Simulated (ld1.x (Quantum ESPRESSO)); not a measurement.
## berkelium (Bk): RRKJ pseudisation with BLYP, scalar-relativistic reference atom.

ld1.x (Quantum ESPRESSO) 7.5 was run on this input:

```
&input
   title='Bk', zed=97., rel=1, dft='BLYP', iswitch=3,
   config='[Rn] 5f9 6d0 7s1.5 7p0.5',
   nld=4, rlderiv=3.70, eminld=-4.0, emaxld=5.0, deld=0.02
 /
 &inputp
   pseudotype=2, tm=.false., lloc=0,
   nlcc=.true., rcore=0.90,
   file_pseudopw='Bk.UPF', file_wfcaegen='ae.wfc', file_wfcncgen='nc.wfc', file_beta='beta', file_chi='chi'
 /
4
6P  2  1   6.00   0.00  2.35  2.35  0.0
6D  3  2   0.00   0.00  3.40  3.40  0.0
5F  4  3   9.00   0.00  1.60  1.60  0.0
7S  1  0   1.50   0.00  3.40  3.40  0.0
 &test
   configts(1)='5f9 6p6 6d0 7s1.5 7p0.5'
 /
```

Command:

```bash
ld1.x < Bk.in > Bk.out
```

The program printed (shortened: banner, matrices, multipoles, cross overlaps and the repeated all-electron block are left out):

```
Program LD1 v.7.5
     --------------------------- All-electron run ----------------------------

     Bk
     scalar relativistic calculation

     atomic number is 97.00
     dft =BLYP   lsd =0 sic =0 latt =0  beta=0.20 tr2=1.0E-14
     Exchange-correlation= BLYP
                           (   1   3   1   3   0   0   0)
     mesh =1295 r(mesh) =  99.51307 a.u. xmin = -7.00 dx = 0.01250
     1 Ry =  13.60569312 eV, c = 137.03599908

     n l     nl                  e(Ry)          e(Ha)          e(eV)
     1 0     1S 1( 2.00)     -9730.0033     -4865.0017   -132383.4394
     2 0     2S 1( 2.00)     -1857.0435      -928.5218    -25266.3645
     2 1     2P 1( 6.00)     -1509.8187      -754.9093    -20542.1294
     3 0     3S 1( 2.00)      -476.7105      -238.3553     -6485.9774
     3 1     3P 1( 6.00)      -381.6321      -190.8160     -5192.3688
     4 0     4S 1( 2.00)      -125.1406       -62.5703     -1702.6249
     4 1     4P 1( 6.00)       -94.1899       -47.0950     -1281.5193
     3 2     3D 1(10.00)      -306.3953      -153.1976     -4168.7201
     5 0     5S 1( 2.00)       -28.4067       -14.2033      -386.4927
     5 1     5P 1( 6.00)       -18.5963        -9.2981      -253.0149
     4 2     4D 1(10.00)       -65.5644       -32.7822      -892.0486
     6 0     6S 1( 2.00)        -4.0562        -2.0281       -55.1875
     5 2     5D 1(10.00)        -8.9687        -4.4844      -122.0260
     4 3     4F 1(14.00)       -36.0641       -18.0320      -490.6766
     6 1     6P 1( 6.00)        -1.7969        -0.8984       -24.4479
     5 3     5F 1( 9.00)        -0.3124        -0.1562        -4.2501
     6 2     6D 1( 0.00)        -0.1065        -0.0532        -1.4489
     7 0     7S 1( 1.50)        -0.3269        -0.1635        -4.4480
     7 1     7P 1( 0.50)        -0.0881        -0.0440        -1.1983

     final scf error:  5.2E-15 reached in  36 iterations

     Etot =  -64157.495898 Ry,  -32078.747949 Ha, -872907.200732 eV

     Ekin =   77501.164754 Ry,   38750.582377 Ha, 1054457.064319 eV
     Encl = -164296.444363 Ry,  -82148.222182 Ha,-2235367.003203 eV
     Eh   =   23680.752855 Ry,   11840.376428 Ha,  322193.056268 eV
     Exc  =   -1042.969144 Ry,    -521.484572 Ha,  -14190.318116 eV

     normalization and overlap integrals

     s(1S/1S) =  1.000000  <r> =   0.0126  <r2> =    0.0002  r(max) =   0.0074
     s(2S/2S) =  1.000000  <r> =   0.0527  <r2> =    0.0033  r(max) =   0.0445
     s(2P/2P) =  1.000000  <r> =   0.0500  <r2> =    0.0031  r(max) =   0.0388
     s(3S/3S) =  1.000000  <r> =   0.1363  <r2> =    0.0213  r(max) =   0.1256
     s(3P/3P) =  1.000000  <r> =   0.1419  <r2> =    0.0234  r(max) =   0.1304
     s(4S/4S) =  1.000000  <r> =   0.2935  <r2> =    0.0972  r(max) =   0.2795
     s(4P/4P) =  1.000000  <r> =   0.3188  <r2> =    0.1154  r(max) =   0.3013
     s(3D/3D) =  1.000000  <r> =   0.1295  <r2> =    0.0196  r(max) =   0.1068
     s(5S/5S) =  1.000000  <r> =   0.6005  <r2> =    0.4029  r(max) =   0.5699
     s(5P/5P) =  1.000000  <r> =   0.6796  <r2> =    0.5182  r(max) =   0.6378
     s(4D/4D) =  1.000000  <r> =   0.3298  <r2> =    0.1250  r(max) =   0.3051
     s(6S/6S) =  1.000000  <r> =   1.3275  <r2> =    1.9714  r(max) =   1.2066
     s(5D/5D) =  1.000000  <r> =   0.7892  <r2> =    0.7074  r(max) =   0.7138
     s(4F/4F) =  1.000000  <r> =   0.3215  <r2> =    0.1203  r(max) =   0.2626
     s(6P/6P) =  1.000000  <r> =   1.6873  <r2> =    3.2195  r(max) =   1.4737
     s(5F/5F) =  1.000000  <r> =   1.2491  <r2> =    1.9870  r(max) =   0.8939
     s(6D/6D) =  1.000000  <r> =   3.6320  <r2> =   16.6556  r(max) =   2.3996
     s(7S/7S) =  1.000000  <r> =   3.8911  <r2> =   17.2336  r(max) =   3.2798
     s(7P/7P) =  1.000000  <r> =   6.3072  <r2> =   46.2686  r(max) =   5.0168

     ------------------------ End of All-electron run ------------------------

     --------------------- Generating NC pseudopotential ---------------------

      Generating local pot.: lloc=0, matching radius rcloc =   3.4000

      Computing core charge for nlcc:

       r > 0.91 : true rho core
       r < 0.91 : rho core = a sin(br)/r    a=  41.65  b=   2.84

      Integrated core pseudo-charge :  20.29

      Wfc   6P  rcut= 2.340  Estimated cut-off energy=       33.33 Ry
      This function has    0 nodes for 0 < r <    2.340

      Wfc   6D  rcut= 3.405  Estimated cut-off energy=       20.03 Ry
      This function has    0 nodes for 0 < r <    3.405

      Wfc   5F  rcut= 1.608  Estimated cut-off energy=      114.89 Ry
      This function has    0 nodes for 0 < r <    1.608

     ------------------- End of pseudopotential generation -------------------

     Computing logarithmic derivative in   3.69344
     Message from routine compute phi:
     negative determinant

      ld=  -0.110631 f2ae -0.156900 faenor  0.462261
     Computing logarithmic derivative in   3.69344
     Computing the partial wave expansion
       no projector for channel:   0
     R is outside the sphere for l=    1 j= 0.00
     R is outside the sphere for l=    2 j= 0.00
     R is outside the sphere for l=    3 j= 0.00

     ---------------------- Testing the pseudopotential ----------------------

     Bk
     scalar relativistic calculation

     atomic number is 97.00   valence charge is 17.00
     dft =BLYP   lsd =0 sic =0 latt =0  beta=0.20 tr2=1.0E-14
     mesh =1295 r(mesh) =  99.51307 xmin = -7.00 dx = 0.01250

     n l     nl             e AE (Ry)        e PS (Ry)    De AE-PS (Ry)
     4 3     5F   1( 9.00)       -0.31237       -0.31237        0.00000
     2 1     6P   1( 6.00)       -1.79688       -1.79688       -0.00000
     3 2     6D   1( 0.00)       -0.10649       -0.10649        0.00000
     1 0     7S   1( 1.50)       -0.32692       -0.32692        0.00000
     3 1     7P   1( 0.50)       -0.08807       -0.07647       -0.01160  !

     eps = 3.1E-15  iter = 23

     Etot =  -64157.495898 Ry,  -32078.747949 Ha, -872907.200732 eV
     Etotps =  -215.008363 Ry,    -107.504181 Ha,   -2925.337801 eV

     Ekin =     135.284209 Ry,      67.642104 Ha,    1840.635426 eV
     Encl =    -271.201605 Ry,    -135.600803 Ha,   -3689.885818 eV
     Ehrt =     157.873151 Ry,      78.936575 Ha,    2147.973641 eV
     Ecxc =     -73.459284 Ry,     -36.729642 Ha,    -999.464469 eV
     (Ecc =     -46.180288 Ry,     -23.090144 Ha,    -628.314824 eV)
     Epseu=    -163.504833 Ry,     -81.752416 Ha,   -2224.596581 eV

     ---------------------- End of pseudopotential test ----------------------
```

ld1.x takes every shell without a wave as core, so the model core holds the 7p electrons as well and exchange and correlation see them twice. This cancels in the reference configuration, but the file is broken for other ones, and its errors say nothing about a proper core correction.

Generation and configuration tests took about 10 s on one core of a shared server CPU.
